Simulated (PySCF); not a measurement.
K, charge +1, singlet; M06/6-31G (PySCF).

A correct input:

Here is a job for PySCF.
```python
from pyscf import gto, scf, dft

mol = gto.M(
    atom='''
K     0.000000    0.000000    0.000000
''',
    basis='6-31g',
    charge=1,
    spin=0,
    verbose=4,
)

mf = dft.RKS(mol)
mf.xc = 'm06'
mf.kernel()
mf.analyze()
```

It converges to -599.70039 Eh.

Edit:
```diff
     basis='6-31g',
-    charge=1,
     spin=0,
```

Problem. What does the program do after this edit?

Solution. The charge was left out. The program stops before any SCF cycle: `RuntimeError: Electron number 19 and spin 0 are not consistent`.

Edit:
```diff
 mf.xc = 'm06'
+mf.grids.level = 0
 mf.kernel()
```

Problem. What does the program do after this edit?

Solution. grids.level = 0 is too coarse. The run ends without an error, but with the wrong result: -599.66168 Eh against -599.70039 Eh for the correct input (24.29 kcal/mol). Signs: electrons on the grid 18.001 in place of 18.000.

Edit:
```diff
     basis='6-31g',
-    charge=1,
+    charge=2,
     spin=0,
```

Problem. What happens when this is run?

Solution. The charge was typed as 2. The program stops before any SCF cycle: `RuntimeError: Electron number 17 and spin 0 are not consistent`.
